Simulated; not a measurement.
ClFGe2H4 (`[F][GeH]([Cl])[GeH3]`). Total charge 0; spin multiplicity 1.

| atom | x (Å) | y (Å) | z (Å) |
| --- | --- | --- | --- |
| F1 | 0.3832 | -2.2700 | -0.4433 |
| Ge2 | -0.6619 | -0.9305 | -0.0717 |
| Cl3 | -1.8682 | -0.6436 | -1.8266 |
| Ge4 | 0.7298 | 1.0240 | 0.2749 |
| H5 | -1.5939 | -1.4324 | 1.0421 |
| H6 | 1.6455 | 0.7823 | 1.4812 |
| H7 | 1.5533 | 1.2466 | -0.9965 |
| H8 | -0.1879 | 2.2236 | 0.5399 |

Question: List the harmonic frequencies (cm⁻¹, unscaled) at PBE0-D4/def2-TZVP. (Best estimate.)

Answer: Computed: 69, 86, 134, 190, 268, 427, 464, 469, 681, 698, 725, 789, 874, 875, 2153, 2166, 2178, 2188.

Question: Is this a minimum?

Answer: Yes, all 18 modes are real.

Question: Give the ideal-gas thermochemistry at 298.15 K and 1 bar (rigid rotor, harmonic oscillator; point group C1, symmetry number 1).

Answer: Zero-point energy 92.3 kJ/mol; H(298) − E = 114.3 kJ/mol; entropy 373.1 J/(mol·K), of which translation 175.2, rotation 120.7, vibration 77.2; G(298) − E = 3.0 kJ/mol. Modes under 100 cm⁻¹ are hindered rotations or soft bends, so the harmonic entropy is rough.

Question: And at 400, 500, 600, 800 and 1000 K?

Answer: 
| T (K) | H − E (kJ/mol) | S (J/mol/K) | G − E (kJ/mol) |
| --- | --- | --- | --- |
| 400 | 126.0 | 406.8 | -36.7 |
| 500 | 138.7 | 435.1 | -78.8 |
| 600 | 152.3 | 459.8 | -123.6 |
| 800 | 181.4 | 501.7 | -219.9 |
| 1000 | 212.6 | 536.4 | -323.8 |

Wall times of runs on this molecule (8 atoms): PBE0-D4/def2-TZVP relaxation, 27 s; PBE0-D4/def2-TZVP vibrational analysis, 2.6 min. They ran on 4 threads (processor not recorded). The program was a development build.
